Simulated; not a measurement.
Values are calculated unless marked as measured or tabulated.
Coulomb parameter of the 6d shell of the rutherfordium ion Rf2+ in the model configuration [Rn] 5f14 6d0.5 7s1.5, as a second difference U = [E(n + 0.5) + E(n - 0.5) - 2 E(n)] / (0.5)^2 with all orbitals relaxed. "Bare": the charge of the atom changes with n. "Screened": the 7s shell takes up the change at fixed total charge, which measures U(6d,6d) + U(7s,7s) - 2 U(6d,7s). Code: a radial shooting solver on a logarithmic mesh with Libxc functionals. Model: scalar-relativistic Kohn-Sham, BLYP, spin-unpolarised, spherical densities, point nucleus.

case,configuration,E - E(n) (eV)
start,[Rn] 5f14 6d0.5 7s1.5,0.000
bare +0.5,[Rn] 5f14 6d1 7s1.5,-7.655
bare -0.5,[Rn] 5f14 7s1.5,9.991
screened +0.5,[Rn] 5f14 6d1 7s1,1.232
screened -0.5,[Rn] 5f14 7s2,-1.146

U(bare) = 9.345 eV, U(screened by 7s) = 0.343 eV, against the Slater integral F0(6d,6d) = 10.860 eV with frozen orbitals.

Timing: 5 timed runs behind this took 0.24 to 0.26 s of wall time each (median 0.26 s), on one thread (processor not recorded).
